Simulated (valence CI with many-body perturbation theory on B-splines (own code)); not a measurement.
Hyperfine factors and g values of Lv75+

Calculated by configuration interaction combined with many-body perturbation theory (CI+MBPT): five valence electrons over a frozen Dirac-Fock core [Kr], radial functions for each j: 7 s, 7 p, 8 d, 6 f, 4 g, 1 h, with the one-electron correlation potential Σ1, the two-electron term Σ2, the three-electron term Σ3, Breit, model QED; selected CI, second order for the rest, scaled by the run's own slope (own B-spline code, finite nucleus).

No measured spectrum was set against this ion. As an estimate, large intervals hold to a few tenths of a per cent, small ones and those within an open d or f shell to about a per cent. Excitations out of the core, of the other parity, are not computed and may begin above about 269 eV (a cautious bound); beyond it only levels of the ground parity were kept, without lifetimes. The start configuration was taken from a lighter ion of the sequence.

A/g_I is the dipole constant over the nuclear g factor μ/I (μ in nuclear magnetons, uniformly magnetised nucleus), B/Q the quadrupole constant per barn. Both hold the static response of the core; the bare values leave it out. Large factors of s and p1/2 electrons are usually good to 5 to 10 %; those of open d and f shells near neutrality can be off by tens of per cent, and small factors of p3/2, d and f electrons come from cancelling terms and can be off by a factor of two or in sign, in half-filled shells by more. B is blank for J = 1/2, where it vanishes, and for nearly pure S terms. Energies count from the lowest level.

Levels are named by their leading jj configuration (3d3/2^4 stands for four electrons in 3d with j = 3/2), which in mixed levels can hold well under half, so a name can repeat and another be missing. Letters in brackets count levels of one name in rising energy.

```tsv
Level	E (eV)	g	A/g_I (MHz)	A/g_I bare	B/Q (MHz/b)	B/Q bare
(4d3/2^4 4d5/2) J=5/2	0.00	1.205	55100	60300	135000	128000
(4d3/2^3 4d5/2^2) J=5/2 [a]	176.99	1.303	25600	31400	36100	33300
(4d3/2^3 4d5/2^2) J=7/2 [a]	184.93	1.167	62100	66400	163000	156000
(4d3/2^3 4d5/2^2) J=11/2	186.31	1.081	88300	92000	-40500	-41800
(4d3/2^3 4d5/2^2) J=3/2 [a]	186.51	1.090	89600	93800	123000	118000
(4d3/2^3 4d5/2^2) J=9/2	190.44	1.120	76600	80600	156000	149000
(4d3/2^3 4d5/2^2) J=5/2 [b]	193.56	1.112	79500	83400	-17100	-16000
(4d3/2^3 4d5/2^2) J=7/2 [b]	196.28	1.046	99300	103000	-185000	-178000
(4d3/2^3 4d5/2^2) J=1/2	197.73	1.655	-66100	-56000		
(4d3/2^3 4d5/2^2) J=3/2 [b]	210.96	0.813	164000	165000	-181000	-174000
(4d3/2^2 4d5/2^3) J=5/2 [a]	360.90	1.347	9120	14900	2830	2760
(4d3/2^2 4d5/2^3) J=7/2 [a]	367.80	1.204	51600	56300	-1340	-1300
(4d3/2^2 4d5/2^3) J=11/2	368.40	1.090	84700	88400	768	798
(4d3/2^2 4d5/2^3) J=9/2 [a]	369.65	1.138	71000	75000	-4560	-4410
(4d3/2^2 4d5/2^3) J=13/2	372.48	1.063	92900	96300	13.5	68.6
(4d3/2^2 4d5/2^3) J=1/2 [a]	373.24	0.389	290000	288000		
(4d3/2^2 4d5/2^3) J=3/2 [a]	374.52	1.149	68100	72300	-561	-652
(4d3/2^2 4d5/2^3) J=5/2 [b]	374.97	1.016	107000	110000	-4450	-4170
(4d3/2^2 4d5/2^3) J=9/2 [b]	379.22	1.096	83300	87000	868	845
(4d3/2^2 4d5/2^3) J=7/2 [b]	380.82	0.978	118000	120000	-2760	-2610
(4d3/2^2 4d5/2^3) J=3/2 [b]	381.95	0.864	151000	152000	6180	6100
(4d3/2^2 4d5/2^3) J=5/2 [c]	382.14	1.048	97000	100000	2830	2590
(4d3/2^2 4d5/2^3) J=1/2 [b]	386.89	1.725	-99200	-89900		
(4d3/2^2 4d5/2^3) J=7/2 [c]	387.31	1.021	105000	108000	2310	2180
(4d3/2^2 4d5/2^3) J=9/2 [c]	393.64	1.099	82400	86100	12700	12300
(4d3/2^2 4d5/2^3) J=3/2 [c]	404.01	1.172	61200	65600	-11200	-10900
(4d3/2^2 4d5/2^3) J=5/2 [d]	407.85	1.170	61500	65900	9760	9500
```

Time and hardware: the run behind this needed 2.4 min of wall time on one thread of Intel Xeon at 2.3 GHz. The host was shared, so the time is rough.
